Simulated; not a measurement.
Correlation energies from several functionals, in hartree. Species: Ar3+ [Ne] 3s2 3p3; Hs+ [Rn] 5f14 6d5 7s2; Mn [Ar] 3d5 4s2; Mn [Ar] 3d5 4s2; Ar3+ [Ne] 3s2 3p3. Calculated with a radial shooting solver on a logarithmic mesh with Libxc functionals: non-relativistic Kohn-Sham, LDA (Slater exchange, Perdew-Wang correlation), spin-polarised, spherical densities, point nucleus. Every spin shell is full or empty, so the densities are truly spherical. Functionals are evaluated on that one density, not self-consistently.

functional,Ar3+,Hs+,Mn,Mn,Ar3+
PW92,-1.2297,-11.620,-2.0528,-2.0528,-1.2297
PZ,-1.2231,-11.631,-2.0421,-2.0421,-1.2231
Wigner,-0.71148,-5.7303,-1.2148,-1.2148,-0.71148
Chachiyo,-1.2054,-11.502,-2.0125,-2.0125,-1.2054
PBEsol,-0.66341,-7.8105,-1.2048,-1.2048,-0.66341
LYP,-0.62064,-5.9413,-1.0860,-1.0860,-0.62064
P86,-0.64493,-7.8567,-1.1910,-1.1910,-0.64493
PW91,-0.62542,-7.5081,-1.1370,-1.1370,-0.62542
AM05,-1.1154,-11.022,-1.8798,-1.8798,-1.1154
TPSS,-0.56981,-7.0165,-1.0462,-1.0462,-0.56981
revTPSS,-0.58322,-7.0656,-1.0682,-1.0682,-0.58322
SCAN,-0.56442,-7.0953,-1.0591,-1.0591,-0.56442
B95,-0.67689,-8.7979,-1.2338,-1.2338,-0.67689
Tao-Mo,-0.51772,-6.8988,-0.98199,-0.98199,-0.51772

Time and hardware: 5 timed runs behind this needed 0.18 to 0.52 s of wall time each (median 0.23 s), on one thread (processor not recorded).
